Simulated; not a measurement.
The numbers below are computed, except where a source is named.
Species: Cm81+. Configuration: [Ne] 3s2 3p3.

Code: a radial shooting solver on a logarithmic mesh with Libxc functionals. Model: Dirac Kohn-Sham, PBE, spin-unpolarised, spherical densities, point nucleus; open shells are shared between the two j in proportion to 2j + 1.

Energy parts (eV):
part                       energy
total                  -610307.40
kinetic                 816854.60
electron-nucleus      -1467434.07
Hartree                  46675.54
exchange-correlation     -6403.47

Orbitals (lengths in bohr, moments of r in powers of bohr):
| orbital | occ. | eigenvalue (eV) | <r^2> |
|---|---|---|---|
| 1s1/2 | 2 | -136523.9 | 0.0002307 |
| 2s1/2 | 2 | -31975.45 | 0.003310 |
| 2p1/2 | 2 | -31221.65 | 0.002255 |
| 2p3/2 | 4 | -26374.39 | 0.003360 |
| 3s1/2 | 2 | -12804.51 | 0.01923 |
| 3p1/2 | 1 | -12530.25 | 0.01692 |
| 3p3/2 | 2 | -11210.22 | 0.02146 |

The highest occupied level is 3p3/2 at -11210.2 eV. For comparison, the ionisation energy in NIST's Atomic Spectra Database is 11270 eV (theoretical). In exact Kohn-Sham theory the highest level is minus the ionisation energy, but local and semilocal functionals leave it too shallow, through self-interaction and a potential that decays too fast; potentials with the right tail come closer. Summed over all electrons, <r^2> = 0.1233 bohr^2, which gives a Langevin (diamagnetic) susceptibility term of -0.0977 x 10^-6 cm^3/mol.

Beside tabulated values, note that spin-unpolarised runs miss the spin-polarisation part of the exchange energy of open shells.

The calculation behind this took 0.04 s of wall time on one thread (processor not recorded).
